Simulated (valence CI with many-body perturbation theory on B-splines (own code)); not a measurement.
**Rf89+: key properties**

Method: configuration interaction combined with many-body perturbation theory (CI+MBPT): five valence electrons over a frozen Dirac-Fock core [Ne], a basis of 11 s, 11 p, 10 d, 8 f, 5 g, 2 h functions for each j, with the one-electron correlation potential Σ1 (screened to all orders), the two-electron term Σ2, the three-electron term Σ3, Breit, model QED; selected single and double excitations, second order for the rest, scaled by the run's own slope (own B-spline code, finite nucleus).

No measured spectrum was set against this ion. As an estimate, large intervals hold to a few tenths of a per cent, small ones and those within an open d or f shell to about a per cent. Among the levels kept, up to 3600 cm⁻¹ of a level comes from second order outside the variational space, and about a tenth of that is noise between levels of different J, which matters for small intervals.

Levels are named by their leading jj configuration (3d3/2^4 stands for four electrons in 3d with j = 3/2), which in mixed levels can hold well under half, so a name can repeat and another be missing.

Rates and lifetimes use the calculated energies. Strong lines usually hold to 10 to 20 %, long lifetimes can be off by a factor of two.

(1) What is the ground level?

(2) How well does LS coupling describe the low levels?

(3) Among levels below 5241.1 eV, which E1 lines absorb most strongly from the ground level?

(4) What is the ionisation energy?

(5) Where does the other parity begin?

## Answers

(1) (3s^2 3p1/2^2 3p3/2) J=3/2, composition 50 % 3s2.3p3 2P° + 28 % 3s2.3p3 2D° + 23 % 3s2.3p3 4S°, g = 1.310.

(2) Among the lowest 20 levels the leading LS term, summed over configurations, holds 48 % on average. For single configurations the figures are 45 % in LS and 89 % in jj coupling. Terms mix most in the J = 7/2 level at 2629.8 eV, where the leading one holds 28 %.

(3) to (3s^2 3p1/2 3p3/2 3d3/2) J=3/2 at 0.5163 nm, f = 0.702; to (3s^2 3p1/2 3p3/2 3d3/2) J=5/2 at 0.5232 nm, f = 0.475; to (3s^2 3p1/2 3p3/2 3d3/2) J=1/2 at 0.5180 nm, f = 0.234.

(4) 13577 eV; NIST lists 13600 ± 300 eV (theoretical).

(5) At (3s^2 3p1/2^2 3d3/2) J=3/2, 358.5 eV.

Time and hardware: a run of the calculation behind this took 2.4 min of wall time on one thread of Arm Neoverse V2. The host was shared with other jobs.
